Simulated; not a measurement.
All-electron atom: Cm14+ in [Hg] 5f1 6p1. Calculated with a radial shooting solver on a logarithmic mesh with Libxc functionals: scalar-relativistic Kohn-Sham, BLYP, spin-polarised, spherical densities, finite nucleus; open shells are filled with parallel spins first (spin-orbit coupling, left out, can overturn this in heavy ions); Fermi nuclear charge, rms radius 5.8153 fm.

Radial electron density D(r) = 4 pi r^2 rho(r):

| r (bohr) | D(r) (e/bohr) | spin D(r) |
|---|---|---|
| 0.002165 | 66.61 | -0.0000669 |
| 0.002501 | 76.61 | -0.0000115 |
| 0.002865 | 86.61 | 0.0000826 |
| 0.003309 | 97.52 | 0.000251 |
| 0.003821 | 108.3 | 0.000525 |
| 0.004413 | 118.6 | 0.000959 |
| 0.005056 | 127.1 | 0.00158 |
| 0.005839 | 134.3 | 0.00257 |
| 0.006744 | 139.0 | 0.00403 |
| 0.007788 | 140.7 | 0.00612 |
| 0.008995 | 139.4 | 0.00906 |
| 0.01031 | 135.8 | 0.0128 |
| 0.0119 | 130.5 | 0.0180 |
| 0.01374 | 125.4 | 0.0245 |
| 0.01587 | 122.8 | 0.0321 |
| 0.01819 | 124.7 | 0.0399 |
| 0.021 | 132.7 | 0.0476 |
| 0.02426 | 146.6 | 0.0532 |
| 0.02801 | 164.1 | 0.0542 |
| 0.03235 | 180.4 | 0.0489 |
| 0.03706 | 189.9 | 0.0372 |
| 0.0428 | 189.8 | 0.0199 |
| 0.04943 | 179.4 | 0.00373 |
| 0.05709 | 164.0 | -0.00121 |
| 0.06541 | 153.3 | 0.0137 |
| 0.07554 | 153.4 | 0.0541 |
| 0.08724 | 165.8 | 0.112 |
| 0.1007 | 180.9 | 0.168 |
| 0.1164 | 184.6 | 0.206 |
| 0.1333 | 170.2 | 0.231 |
| 0.154 | 142.7 | 0.278 |
| 0.1778 | 120.1 | 0.378 |
| 0.2053 | 116.5 | 0.509 |
| 0.2352 | 127.3 | 0.569 |
| 0.2717 | 135.9 | 0.464 |
| 0.3138 | 125.8 | 0.212 |
| 0.3624 | 98.27 | 0.0165 |
| 0.4185 | 69.00 | 0.105 |
| 0.4794 | 51.85 | 0.466 |
| 0.5537 | 45.28 | 0.913 |
| 0.6395 | 42.32 | 1.18 |
| 0.7385 | 36.19 | 1.28 |
| 0.8461 | 27.41 | 1.41 |
| 0.9771 | 18.16 | 1.70 |
| 1.128 | 11.11 | 1.90 |
| 1.303 | 6.329 | 1.75 |
| 1.505 | 3.184 | 1.22 |
| 1.724 | 1.383 | 0.659 |
| 1.991 | 0.4388 | 0.248 |
| 2.3 | 0.1000 | 0.0645 |
| 2.656 | 0.01533 | 0.0110 |
| 3.043 | 0.001703 | 0.00134 |
| 3.514 | 0.0001004 | 0.0000852 |

D(r) has 4 maxima, at r = 0.00785, 0.0398, 0.112, 0.274 bohr, and minima at 0.0161, 0.0703, 0.196 bohr, inside which lie 1.83, 10.80, 30.13 electrons.

The calculation behind this took 0.37 s of wall time on one thread (processor not recorded).
